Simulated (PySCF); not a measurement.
Someone meant to run DF-MP2/def2-SVP in PySCF on CF3 (SMILES F[C](F)F), doublet, at a GFN2-xTB geometry.

PySCF was given this input:
```python
from pyscf import gto, scf, mp

mol = gto.Mole()
mol.atom = '''
    C     0.00552219   -0.00298219    0.30912126
    F    -0.01695572    1.26531231   -0.05621217
    F     1.10173441   -0.61785050   -0.09436407
    F    -1.08846015   -0.64547368   -0.05550460
'''
mol.basis = 'def2-svp'
mol.spin = 1
mol.verbose = 3
mol.build()

mf = scf.UHF(mol)
mf = mf.density_fit(auxbasis='def2-universal-jkfit')
mf.kernel()

pt = mf.MP2(frozen=4)
pt.kernel()
print('E(MP2) = %.10f' % pt.e_tot)
```

It wrote (shortened):

```
converged SCF energy = -335.859559792644  <S^2> = 0.75404505  2S+1 = 2.004041
E(DFUMP2) = -336.524641727143  E_corr = -0.665081934498978
E(SCS-DFUMP2) = -336.495444377146  E_corr = -0.635884584502016
E(MP2) = -336.5246417271
```

What went wrong, and how is it mended?

frozen was passed through mf.MP2(...) on a density-fitted mean field. The run ends without an error, but with the wrong result: -336.52464 Eh against -336.51596 Eh for the correct input (-5.45 kcal/mol). Signs: MP2 correlation energy -0.6651 Eh in place of -0.6564 Eh. Mend: mp.MP2(mf, frozen=4).
```diff
-pt = mf.MP2(frozen=4)
+pt = mp.MP2(mf, frozen=4)
 pt.kernel()
```
